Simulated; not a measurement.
Values are calculated unless marked as measured or tabulated.
The table gives one normalised radial function P(r) = r R(r) of No in [Rn] 5f14 7s2 (r in bohr). Level of theory: scalar-relativistic Kohn-Sham, PBEsol, spin-unpolarised, spherical densities, finite nucleus; Fermi nuclear charge, rms radius 5.9 fm (estimated from 0.836 A^(1/3) + 0.57 fm); hard spherical wall at 4 bohr (a radial shooting solver on a logarithmic mesh with Libxc functionals).

r              P
0.001006   0.0961
0.001342   0.1114
0.00179    0.1267
0.002368   0.1402
0.003158   0.1503
0.004212   0.1527
0.005618   0.1423
0.007434   0.1145
0.009915   0.0624
0.01322   -0.0147
0.0175    -0.1053
0.02334   -0.1900
0.03113   -0.2224
0.04151   -0.1534
0.05493    0.0230
0.07326    0.2374
0.09771    0.3029
0.1293     0.0826
0.1724    -0.3022
0.23      -0.4009
0.3068     0.0457
0.4059     0.5598
0.5413     0.4209
0.722     -0.3837
0.9553    -1.0203
1.274     -1.0212
1.699     -0.6087
2.267     -0.2332
2.999     -0.0578
4         0.0000

Which n and l does it have? It may be an empty orbital.

Answer. n = 6, l = 0: the number of nodes gives n - l - 1 = 5, the rise at small r (about r^(l+1), flatter next to the nucleus through relativity) gives l, and the extent must fit the shell. The curve is that of 6s. 6s: eigenvalue -57.109 eV, 5 radial nodes at r = 0.0126, 0.0533, 0.138, 0.300, 0.637 bohr, <r> = 1.21 bohr, 90 % of the charge inside 1.73 bohr.

Time and hardware: the run behind this took 0.19 s on one thread (processor not recorded).
